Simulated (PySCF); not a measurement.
This PySCF input asks for the NMR shieldings of `InChI=1S/C3H7BO3S/c5-4(6)3-1-2-8(3)7/h3,5-6H,1-2H2/t3-,8+/m0/s1`; the geometry comes from GFN2-xTB.

```python
import basis_set_exchange as bse
import numpy as np
from pyscf import gto, dft
from pyscf.prop import nmr

atoms = """
O    -1.372409    0.723159    2.131172
S    -0.841834    1.107402    0.822539
C    -1.952450    0.466109   -0.530076
C    -0.787692   -0.278603   -1.170442
C     0.082725   -0.363733    0.085949
B     1.657076   -0.179085    0.000340
O     2.200169    0.221396   -1.166164
O     2.473644   -0.358909    1.070703
H    -2.697415   -0.190370   -0.089113
H    -2.429290    1.239827   -1.124632
H    -0.292666    0.331211   -1.924612
H    -1.038502   -1.242729   -1.613486
H    -0.218198   -1.204792    0.712642
H     3.150142    0.341781   -1.135688
H     2.062289   -0.604674    1.897647
"""
names = dict.fromkeys(["O", "S", "C", "B", "H"], "pcSseg-1")
basis = {el: gto.basis.parse(bse.get_basis(n, elements=[el], fmt="nwchem")) for el, n in names.items()}
mol = gto.M(atom=atoms, basis=basis, charge=0, verbose=0)
mf = dft.RKS(mol, xc="PBE0")
mf.grids.level = 2
mf.grids.alignment = dft.numint.BLKSIZE   # the property module wants whole blocks of grid points
mf.conv_tol = 1e-9
mf.kernel()

calc = nmr.RKS(mf)   # GIAO
C = mf.mo_coeff
Co = C[:, mf.mo_occ > 0]
resp = mf.gen_response(singlet=True, hermi=2)
def vind(x):   # induced exchange potential for any number of trial vectors
    d = np.einsum("pi,xij,qj->xpq", C, 2 * x.reshape(-1, C.shape[1], Co.shape[1]), Co, optimize=True)
    return np.einsum("xpq,pi,qj->xij", resp(d - d.transpose(0, 2, 1)), C, Co, optimize=True).ravel()
mo1, _ = nmr.rhf.solve_mo1(calc, with_cphf=vind)
sigma = calc.kernel(mo1)
for i, s in enumerate(sigma):   # ppm
    print("%2d %-2s %9.2f" % (i, mol.atom_pure_symbol(i), np.trace(s) / 3))
```

Q: What does it print?

A: 
```
 0 O     182.13
 1 S     126.92
 2 C     127.29
 3 C     172.56
 4 C     122.68
 5 B      73.38
 6 O     218.52
 7 O     212.46
 8 H      28.67
 9 H      28.33
10 H      29.20
11 H      29.46
12 H      29.22
13 H      27.47
14 H      27.36
```

These numbers come from an equivalent density-fitted implementation of the same equations, which agrees with the script to about 0.01 ppm for H and up to a few tenths of a ppm for heavy atoms, so last digits may differ.

Size and cost of the density-fitted run: 178 basis functions, 100 s wall time (87 s CPU) on 1 thread of an Intel Xeon, shared host; peak memory 0.87 GiB.
